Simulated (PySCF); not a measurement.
Problem. Give a PBE0-D3(BJ)/def2-SVP geometry of InChI=1S/CH5BCl2OSi/c1-5-6-2(3)4/h6H2,1H3.

Solution. 
Z-matrix in Å and degrees, rows numbered from 1:
```
C 
O   1  1.3996
Si  2  1.6655  1  124.22
B   3  2.0149  2  107.96  1  -175.63
Cl  4  1.7518  3  118.65  2   175.51
Cl  4  1.7416  3  122.40  2    -4.82
H   1  1.1066  2  112.12  3    55.71
H   1  1.1006  2  108.76  3   174.96
H   1  1.1058  2  112.01  3   -65.80
H   3  1.5009  2  111.27  1    63.81
H   3  1.5007  2  110.68  1   -55.00
```

B4 (three-coordinate boron) is planar (angles 122.4°, 118.9° and 118.7°, sum 360.0°, 0.00 Å off the plane of its three neighbours). O2 (silyl ether oxygen) is bent (angle 124.2°). Si3 (oxygen-bound silicon) is tetrahedral (angles from 107.0° to 111.3°).

Computed with PySCF, PBE0-D3(BJ)/def2-SVP geometry optimisation, gas phase.

Point group: near Cs, missed by 0.29 Å at most; the miss may be what the optimiser left on a soft mode. Stationary, but not proved a minimum. One conformer, not necessarily the lowest (C1–O2–Si3–B4 -176°, O2–Si3–B4–Cl5 176°).

Run time: the PBE0-D3(BJ)/def2-SVP geometry optimisation behind this (11 atoms in its input) took 46 s of wall time on one thread of Arm Neoverse V2, with a peak memory of 0.52 GiB. The host was shared with other jobs.
